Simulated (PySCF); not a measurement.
**[Eu(CN)2]+ at several levels of theory**

Computed with PySCF 2.14.0 (density fitting, no spin-orbit coupling) at the geometry relaxed with r2SCAN:

```xyz
5
[Eu(CN)2]+ (singlet in the valence; each metal's 4f electrons, 6 of them, lie in its core potential, out of spins and levels)
Eu   -0.7388    0.9925    0.0000
C     0.0557   -0.0749    1.8646
N     0.4311   -0.5792    2.8561
C     0.0557   -0.0749   -1.8646
N     0.4311   -0.5792   -2.8561
```

| level | basis | state | HOMO (eV) | gap (eV) | charge on Eu1 (e) | population of f-type functions on Eu1 (polarisation alone where 4f lies in the core) | dipole about the centre of mass (D) | largest force component (eV/Å) |
| --- | --- | --- | --- | --- | --- | --- | --- | --- |
| r2SCAN | Eu lcecp-1-SVP with ECP52, C def2-SVP, N def2-SVP | singlet | -12.85 | 3.97 | 1.60 | 0.03 | 8.30 | 0.01 |
| r2SCAN | Eu lcecp-1-TZVP with ECP52, C def2-TZVP, N def2-TZVP | singlet | -12.88 | 4.06 | 1.91 | 0.02 | 8.41 | 0.78 |

In the lcecp rows the 4f levels are missing from HOMO and gap, and the state counts the valence alone.

Charges are Mulliken's, which hang on the basis. The relaxation used the grid (50, 194), these runs (75, 302) or, all-electron (x2c bases, spin-free X2C Hamiltonian), (99, 590).

Order these levels, in the first row's basis, by the HOMO–LUMO gap they give here, smallest first.
A. M06-L
B. TPSSh
C. wB97X
D. BLYP

D (3.04 eV), A (3.92 eV), B (4.45 eV), C (9.99 eV).

And their other results?


| level | state | HOMO (eV) | gap (eV) | charge on Eu1 (e) | population of f-type functions on Eu1 (polarisation alone where 4f lies in the core) | dipole about the centre of mass (D) | largest force component (eV/Å) |
| --- | --- | --- | --- | --- | --- | --- | --- |
| BLYP | singlet | -12.33 | 3.04 | 1.41 | 0.03 | 7.74 | 0.92 |
| wB97X | singlet | -16.39 | 9.99 | 1.67 | 0.04 | 9.02 | 1.04 |
| M06-L | singlet | -12.66 | 3.92 | 1.71 | 0.03 | 8.52 | 0.11 |
| TPSSh | singlet | -13.22 | 4.45 | 1.61 | 0.03 | 8.30 | 0.04 |

In the first row's basis the gap widens with exact exchange: 3.0 to 4.0 eV for BLYP, M06-L, r2SCAN (none); 4.5 eV for TPSSh (a fixed share); 10.0 eV for wB97X (rising or full at long range).

No frequency check is given that shows the relaxed geometry to be a minimum. An lcecp potential fixes the number of 4f electrons, so in runs with it no electron can move into or out of that shell.

Timing: 6 timed runs behind this (inputs of 5 atoms) needed 3.8 to 19 s of wall time each (median 5.1 s), on 2 threads of Arm Neoverse V1. The hosts were shared, so the times are rough.
